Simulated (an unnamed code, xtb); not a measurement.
## Isomers of C3H3BrF2O in order of energy

7 gas-phase structures of C3H3BrF2O, from a drawn sample of its isomers (lower ones may exist). Each was relaxed with GFN2-xTB; where two conformers were screened, the lower at r2SCAN-D4/def2-SVP is listed:

A. `CC(F)(F)C(=O)Br`, a singlet
B. `O=C(Br)[C@H](F)CF`, a singlet
C. `OC/C(F)=C(\F)Br`, a singlet
D. `O=CCC(F)(F)Br`, a singlet
E. `F[C@@H](Br)[C@@H]1O[C@@H]1F`, a singlet
F. `FC(F)(Br)[C@@H]1CO1`, a singlet
G. `F[C@@H]1OC[C@@]1(F)Br`, a singlet

Estimate their order in r2SCAN-D4/def2-SVP energy at these geometries, lowest first.

Calculated order at r2SCAN-D4/def2-SVP: A (0.000), D (0.566), B (0.675), G (1.481), F (1.538), E (1.652), C (1.724) eV.

Energies above the lowest of each column, in eV; the last columns are at PBE0-D3(BJ)/def2-SVP geometries and were run for some of them only (a dash: not run or not comparable):

```
structure  GFN2-xTB  HF/STO-3G  r2SCAN-D4/def2-SVP  PBE0-D3(BJ)/def2-SVP  CCSD(T)/def2-SVP + ΔMP2/def2-TZVPP
        A     0.000      0.000               0.000                 0.000                               0.000
        D     0.427      0.391               0.566                 0.485                               0.441
        B     0.181      0.522               0.675                 0.550                               0.495
        G     0.506      0.194               1.481                     –                                   –
        F     0.626      0.806               1.538                     –                                   –
        E     0.557      0.999               1.652                     –                                   –
        C     0.902      1.256               1.724                     –                                   –
```

Every level run on A puts it lowest or level with the lowest. Some further structures that were screened fall inside this span and aren't listed. Flexible structures stand in one conformer each, not always the lowest. Frequencies (GFN2-xTB) were run for A, B, D alone. ΔMP2 is the change of the MP2 energy from the smaller to the larger basis.

Over these structures GFN2-xTB departs from r2SCAN-D4/def2-SVP by 0.363 eV on average once a common shift is removed. The r2SCAN-D4/def2-SVP energy: about 1.7 s on a shared host (unnamed code, xtb 6.7.1).

Hardware used for the timed runs behind this: 4 threads of Arm Neoverse V2. The machines were shared with other jobs. The unnamed code was a development build.
